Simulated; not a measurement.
Reactions of BFGeH₅NO (`[NH2][GeH2][O]BF`).

Computed with an electronic-structure code on PBE0-D4/def2-TZVP structures; ΔE is electronic, products minus reactants. CCSD(T)/CBS is the MP2 limit (def2-TZVPP, def2-QZVPP) plus CCSD(T) − MP2 in def2-TZVPP, frozen cores. This one scheme is used for every species. DFT in def2-TZVPP. B3LYP here is the variant with VWN-RPA as its local correlation; programs differ in this. For Br, Ge, Se outer-core shells are correlated without core-valence functions, which leaves a few kJ/mol of doubt a bond. Scalar relativity is left out up to krypton. Each species was taken in one conformer, which may not be the lowest.

```tsv
reaction	PBE-D4 (kcal/mol)	B2PLYP (kcal/mol)	PBE0-D4 (kcal/mol)	B3LYP-D4 (kcal/mol)
`[NH2][GeH2][O]BF` + `O[SiH3]` → `FBO[SiH3]` + `[NH2][GeH2][OH]`	3.8	3.7	3.6	3.6
`[NH2][GeH2][O]BF` + HBr → `FBBr` + `[NH2][GeH2][OH]`	18.1	20.2	18.9	20.6
`[NH2][GeH2][O]BF` + `N[SiH2]S` → `N[SiH2][S][GeH2][NH2]` + `OBF`	-8.1	-3.6	-7.8	-5.8
`[NH2][GeH2][O]BF` + `N=CO` → `O/C=N/BF` + `[NH2][GeH2][OH]`	15.3	17.7	16.4	16.8
`[NH2][GeH2][O]BF` + `BC` → `B[CH2][GeH2][NH2]` + `OBF`	7.1	11.0	7.8	10.4
`[NH2][GeH2][O]BF` + `C#C[SeH]` → `C#C[Se]BF` + `[NH2][GeH2][OH]`	20.6	23.8	21.8	23.7
`[NH2][GeH2][O]BF` + `OCF` → `FBOCF` + `[NH2][GeH2][OH]`	6.8	6.7	6.7	6.9
```

Problem. Give the CCSD(T)/CBS values in the same order. (Estimate.)

Solution. Computed: 3.4, 19.1, -5.5, 18.4, 8.7, 22.2, 6.3 kcal/mol.

Largest T1 diagnostic: 0.015, for `O/C=N/BF`.

Wall-clock times of runs on species here (2 to 13 atoms): PBE-D4/def2-TZVPP single point (17 runs), 0.55 to 4.2 s each on 2 to 4 threads, plus one NVIDIA H100 GPU for one of the runs; PBE0-D4/def2-TZVP vibrational analysis (15 runs), 3.5 s to 2.9 min each on 2 to 4 threads. They ran on various AMD EPYC, Arm Neoverse and Intel Xeon processors (where recorded). Some hosts and some GPUs were shared, so the times are rough. The program was a development build.
